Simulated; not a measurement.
Reactions of `B[SiH](O)F`.

Isolated molecules relaxed with PBE0-D4/def2-TZVP; ΔE leaves out vibrations. CCSD(T)/CBS adds triple-zeta CCSD(T) − MP2 to the extrapolated MP2 energy (def2 sets, frozen cores). This one scheme is used for every species. Functionals use def2-TZVPP. Elements past krypton have def2 core potentials. For Br, In, Se, Te outer-core shells are correlated without core-valence functions, which leaves a few kJ/mol of doubt a bond. Scalar relativity is left out up to krypton. Each species was taken in one conformer, which may not be the lowest. Close contacts that the SMILES don't draw, and that count in the energies: S···B 2.08 Å in `B[SiH](F)S`; Se···B 2.25 Å in `B[SiH](F)[SeH]`; S···B 2.09 Å in `B[SiH](F)[S][InH2]`.

| reaction | PBE-D4 (eV) | r2SCAN-D4 (eV) | B2PLYP (eV) | CCSD/CBS(def2) (eV) |
| --- | --- | --- | --- | --- |
| `B[SiH](O)F` + H₂Te → `O[SiH](F)[TeH]` + BH₃ | -0.83 | -0.88 | -0.86 | -0.88 |
| `B[SiH](O)F` + `O[SiH](O)O` → `O[SiH](O)O[SiH](O)F` + BH₃ | -1.50 | -1.73 | -1.76 | -1.77 |
| `B[SiH](O)F` + H₂S → `B[SiH](F)S` + H₂O | -0.09 | 0.13 | 0.40 | 0.45 |
| `B[SiH](O)F` + H₂Se → `O[SiH](F)[SeH]` + BH₃ | -0.91 | -0.99 | -0.97 | -0.99 |
| `B[SiH](O)F` + `CS[SiH2]O` → `BO[SiH2]SC` + `O[SiH2]F` | -1.63 | -1.72 | -1.78 | -1.72 |
| `B[SiH](O)F` + H₂Se → `B[SiH](F)[SeH]` + H₂O | -0.18 | 0.05 | 0.30 | 0.31 |
| `B[SiH](O)F` + HBr → `BBr` + `O[SiH2]F` | -1.18 | -1.25 | -1.28 | -1.25 |
| `B[SiH](O)F` + CH₃SH → `CS[SiH](O)F` + BH₃ | -0.91 | -1.00 | -0.96 | -0.96 |
| `B[SiH](O)F` + `CN[SiH2]F` → `BN(C)[SiH2]F` + `O[SiH2]F` | -1.69 | -1.75 | -1.78 | -1.73 |
| `B[SiH](O)F` + `[SH][InH2]` → `B[SiH](F)[S][InH2]` + H₂O | -0.37 | -0.19 | 0.15 | 0.03 |

Problem. Give the CCSD(T)/CBS values in the same order. (Best estimate.)

Solution. The calculation gave: -0.90, -1.76, 0.32, -1.00, -1.73, 0.19, -1.27, -0.98, -1.77, -0.14 eV.

Largest T1 diagnostic: 0.015, for `B[SiH](F)[S][InH2]`.

Wall times of runs on species here (2 to 12 atoms): PBE-D4/def2-TZVPP single point (23 runs), 0.2 to 9.5 s each on 2 to 4 threads, plus one NVIDIA H100 GPU for one of the runs; PBE0-D4/def2-TZVP vibrational analysis (18 runs), 0.8 s to 3.6 min each on 2 to 4 threads. They ran on various AMD EPYC, Arm Neoverse and Intel Xeon processors (where recorded). Some hosts and some GPUs were shared, and the program was a development build.
